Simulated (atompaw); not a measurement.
How hard is this hafnium PAW (atompaw) potential?

hafnium, PAW, made with atompaw 4.2.0.5 (LDA (PW92), scalar-relativistic). Core [Kr] 4d10 4f14, reference 5s2 5p6 5d2 6s0.5 6p0 (charge +1.5). Waves: 5s (bound): rc 1.50 bohr; 6s (bound): rc 2.15 bohr; 5p (bound): rc 1.40 bohr; 6p (bound, empty): rc 2.85 bohr; 5d (bound): rc 2.85 bohr; 5d channel at -0.6 Ry: rc 2.85 bohr. Local part: troulliermartins scheme with l = 3 at 0.5 Ry, radius 2.40 bohr. Core correction: smooth core density matched at 1.90 bohr. Augmentation charge: sinc compensation charge, radius 2.35 bohr; PAW radius 2.85 bohr; waves and projectors: custom rrkj gramschmidtortho.

The pseudo-atom Hamiltonian at the reference potential is diagonalised in spherical Bessel functions j_l(qr) that vanish at 20 bohr, with q² up to the cutoff. All-electron valence levels (Ry): 5s -5.7457, 6s -1.0648, 5p -3.4325, 6p -0.6832, 5d -0.9669.

Task: How do the lowest levels (Ry) of each channel move with the cutoff, and are there ghosts?

Result:

```
cutoff (Ry)     s #1     s #2     p #1     p #2     p #3     d #1     f #1     f #2  Σ f·Δε (mRy)
          8  -5.5326  -0.9324  -1.7259  -0.6829  -0.2571  -0.9466  -0.1797  -0.0771       10772.4
         15  -5.7147  -1.0382  -3.3054  -0.6831  -0.2572  -0.9668  -0.1801  -0.0775         837.4
         25  -5.7449  -1.0644  -3.4196  -0.6831  -0.2572  -0.9669  -0.1802  -0.0777          78.6
         45  -5.7455  -1.0647  -3.4322  -0.6831  -0.2573  -0.9670  -0.1802  -0.0778           1.7
         60  -5.7456  -1.0648  -3.4322  -0.6831  -0.2573  -0.9670  -0.1802  -0.0778           1.2
         90  -5.7457  -1.0648  -3.4324  -0.6831  -0.2573  -0.9670  -0.1802  -0.0778           0.3
        400  -5.7457  -1.0648  -3.4324  -0.6831  -0.2573  -0.9670  -0.1802  -0.0778           0.0
```

Result: no extra level below or beside the all-electron valence levels (s, p, d, f tested); 10 mRy is reached at 35 Ry and 1 mRy at 70 Ry.

Cost: the atompaw run behind this took 21 s of wall time on one thread (processor not recorded).
